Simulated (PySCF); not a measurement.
## Levels of Es⁸⁸⁺ from EOM-EA-GCCSD

Reference: closed-shell Es⁸⁹⁺, [Ne]; one electron is added. Calculated with PySCF 2.14, two-component X2C-1e with screened spin-orbit coupling, an even-tempered Gaussian basis (16 s from 22 bohr⁻², ratio 2.6; 14 p from 29 bohr⁻², ratio 2.6; 6 d from 30 bohr⁻², ratio 2.8; 3 f from 610 bohr⁻², ratio 2.8); frozen 1s2; the 48 highest virtual spinors dropped; of the others 52 kept and the rest restored at second order. No Breit or QED terms. Binding energies in eV.

```json
{"level": "3s1/2", "Koopmans": "14675.0"}
{"level": "3p1/2", "Koopmans": "14414.3"}
{"level": "3p3/2", "Koopmans": "12837.9"}
{"level": "3d3/2", "Koopmans": "12562.2"}
{"level": "3d5/2", "Koopmans": "12240.4"}
```

Problem. How does correlation move these levels?

Solution. 3s1/2: second order 14676.1, EOM-CCSD 14676.1; 3p1/2: second order 14415.6, EOM-CCSD 14415.6; 3p3/2: second order 12838.9, EOM-CCSD 12838.9; 3d3/2: second order 12563.1, EOM-CCSD 12563.1; 3d5/2: second order 12241.1, EOM-CCSD 12241.1.

For comparison, the ionisation energy of Es⁸⁸⁺ is 14700 ± 300 eV (theoretical estimate listed by NIST; NIST Atomic Spectra Database, ionization energies).

Only part of the computed levels is shown.
